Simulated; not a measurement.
`O[Si](O)(F)O[SiH3]` + `C=CCF` → `C=C[Si](O)(O)F` + `FCO[SiH3]`  (formal exchange of groups at the Si–O bond)

Gas-phase electronic energies from the program, PBE0-D4/def2-TZVP geometries. CCSD(T)/CBS adds triple-zeta CCSD(T) − MP2 to the extrapolated MP2 energy (def2 sets, frozen cores). This one scheme is used for every species. Functionals use def2-TZVPP. B3LYP here is the variant with VWN-RPA as its local correlation; programs differ in this. Each species was taken in one conformer, which may not be the lowest.

```tsv
level	ΔE (kJ/mol)
revPBE-D4	135.1
B3LYP-D4	150.4
B2PLYP	153.1
B3LYP	150.6
HF/def2-SVP	148.1
MP2/def2-SVP	140.9
CCSD/def2-SVP	140.0
SCS-MP2/def2-QZVPP	158.5
```

(1) What does CCSD(T)/CBS give? (Estimate.)

Largest T1 diagnostic among the species: 0.012.

Answers

(1) Computed: +156.0 kJ/mol. The listed levels differ from it by -20.9, -5.6, -2.9, -5.4, -7.9, -15.1, -16.0, 2.5 kJ/mol.

From BLYP to BHLYP (50 % exact exchange), in def2-TZVPP and without D4, ΔE moves by +18.2 kJ/mol. Leaving LDA and LC-ωPBE aside and taking each functional with its dispersion term where it has one, the values, not all of them listed here, spread over 25.8 kJ/mol, from revPBE-D4 to BHLYP-D4. LDA lies +5.7 kJ/mol from PBE without D4. In def2-TZVPP, CCSD(T) changes the Hartree–Fock value by −14.7 kJ/mol (the triples alone add −3.8 kJ/mol) and MP2 changes it by −11.5 kJ/mol.

CCSD(T)/CBS has its own doubt, a few kJ/mol and more with outer-core shells, so smaller differences from it don't rank the levels.

Wall times of runs on species here (9 to 11 atoms): revPBE-D4/def2-TZVPP single point (4 runs), 1.8 to 2.6 s each on 2 to 4 threads; CCSD(T)/def2-TZVPP single point (4 runs), 2.1 s to 6.6 min each on 2 to 4 threads, plus one NVIDIA H100 GPU for one of the runs. They ran on AMD EPYC 7R13 or Arm Neoverse V1. The hosts and some GPUs were shared, and the program was a development build.
